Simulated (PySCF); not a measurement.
States of one metal complex from SC-NEVPT2 in the d shell, PySCF, above the ground state:

```tsv
2S+1	degeneracy	energy / cm⁻¹	f (electric dipole)
3	1	0	–
3	1	4785	0
1	1	7854	–
3	1	7978	0
1	1	8257	–
1	1	13342	–
1	1	16039	–
1	1	16666	–
5	1	24246	–
5	1	26115	–
1	1	27427	–
3	1	33385	0
```

Which of these complexes, all computed at model or optimised geometries, gave the data?
A. [V(NCS)6]3- (d2, octahedral)
B. [TiCl5]3- (d2, trigonal bipyramidal)
C. [Ni(H2O)6]2+ (d8, octahedral)
D. [Ru(OH)6]2- (d4, octahedral)

D. [Ru(OH)6]2- (d4, octahedral) has 3Ag (from 3T1g), then 3Ag (from 3T1g) at 4785, 1Ag (from 1Eg) at 7854 cm⁻¹ (NEVPT2). The others: [TiCl5]3- (d2, trigonal bipyramidal) has 3A', then 3A'' at 1811, 3A'' at 1879 cm⁻¹ (NEVPT2); [Ni(H2O)6]2+ (d8, octahedral) has 3A2g-like, then 3T2g-like at 9514, 3T2g-like at 9520 cm⁻¹ (NEVPT2); [V(NCS)6]3- (d2, octahedral) has 3T1g-like, then 3T1g-like at 191, 1T2g-like at 11099 cm⁻¹ (NEVPT2).

The d shell alone is too small an active space for [Ru(OH)6]2- (an active orbital has only 0.59 squared overlap with the free ion's shell): its levels, fitted parameters, g values and moments show what this model gives and aren't sound predictions.

On [Ru(OH)6]2-: Charge-transfer states lie outside this active space and may come lower than some of these levels. NEVPT2 lifts 3Ag (from 3T1g) from 2578 to 4785 cm⁻¹; on the d shell alone such lifts tend to overshoot. NEVPT2 on the d shell alone tends to put d–d bands too high for such charged or covalently bound ions.

Cost: 4 timed runs behind this (inputs of 6 to 19 atoms) needed 15 s to 2.6 min of wall time each, on one thread of various Arm Neoverse processors. The hosts were shared, so the times are rough.
